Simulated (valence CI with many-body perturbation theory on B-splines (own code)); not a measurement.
**Which ion has this spectrum?**

A relativistic CI+MBPT calculation for an atom or ion with 71 electrons gives these levels (cm⁻¹):

| J | Parity | E | g |
| --- | --- | --- | --- |
| 3/2 | even | 0 | 0.75 |
| 5/2 | even | 223972 | 1.06 |
| 3/2 | even | 236677 | 1.17 |
| 1/2 | even | 250074 | 1.80 |
| 9/2 | even | 250077 | 1.03 |
| 7/2 | even | 250172 | 1.04 |
| 5/2 | even | 306219 | 1.22 |
| 7/2 | even | 469542 | 1.14 |
| 9/2 | even | 482666 | 1.14 |
| 3/2 | even | 491673 | 1.11 |
| 1/2 | even | 498821 | 1.53 |
| 5/2 | even | 499950 | 1.33 |
| 11/2 | even | 505642 | 1.09 |
| 5/2 | even | 524064 | 1.08 |

The energies are calculated, and their last digits are not significant.

Which is it?
A. Bh36+
B. Mt38+
C. Sg35+
D. Ds39+

A. Bh36+, ground level (5d3/2^3) J=3/2.

The calculation behind this needed 59 s of wall time on one thread of Intel Xeon at 2.3 GHz. The host was shared with other jobs.
